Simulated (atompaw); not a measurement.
Cutoff test, Au, PAW (atompaw)

Au (Z = 79), PAW, made with atompaw 4.2.0.5 (LDA (PW92), scalar-relativistic). Core [Kr] 4d10 4f14, reference 5s2 5p6 5d10 6s1 6p0. Waves: 5s (bound): rc 1.55 bohr; 6s (bound): rc 1.55 bohr; 5p (bound): rc 1.50 bohr; 6p (bound, empty): rc 1.55 bohr; 5d (bound): rc 1.55 bohr; 5d channel at 1.2 Ry: rc 1.55 bohr. Local part: bessel scheme, radius 1.35 bohr. Core correction: smooth core density matched at 0.80 bohr. Augmentation charge: sinc compensation charge, radius 1.40 bohr; PAW radius 1.55 bohr; waves and projectors: custom polynom vanderbiltortho.

The pseudo-atom Hamiltonian at the reference potential is diagonalised in spherical Bessel functions j_l(qr) that vanish at 20 bohr, with q² up to the cutoff. All-electron valence levels (Ry): 5s -7.9950, 6s -0.4471, 5p -4.4144, 6p -0.0648, 5d -0.5230.

**Question.** How do the lowest levels (Ry) of each channel move with the cutoff, and are there ghosts?

**Answer.**

```tsv
cutoff (Ry)	s #1	s #2	s #3	p #1	p #2	p #3	d #1	f #1	f #2	Σ f·Δε (mRy)
8	-7.2692	-0.3438	0.0201	-2.5847	-0.0096	0.0744	0.0474	0.1157	0.2466	18236.8
15	-7.9160	-0.4332	0.0143	-4.0179	-0.0502	0.0599	-0.2097	0.1157	0.2466	5684.2
30	-7.9933	-0.4467	0.0135	-4.4109	-0.0646	0.0568	-0.5122	0.1157	0.2466	132.0
45	-7.9948	-0.4470	0.0135	-4.4131	-0.0647	0.0568	-0.5220	0.1157	0.2466	18.2
70	-7.9950	-0.4471	0.0135	-4.4143	-0.0648	0.0568	-0.5229	0.1157	0.2466	1.2
100	-7.9950	-0.4471	0.0135	-4.4144	-0.0648	0.0568	-0.5230	0.1157	0.2466	0.4
400	-7.9950	-0.4471	0.0135	-4.4144	-0.0648	0.0568	-0.5230	0.1157	0.2466	0.0
```

Result: no extra level below or beside the all-electron valence levels (s, p, d, f tested); 10 mRy is reached at 55 Ry and 1 mRy at 80 Ry.

The atompaw run behind this took 7.6 s of wall time on one thread (processor not recorded).
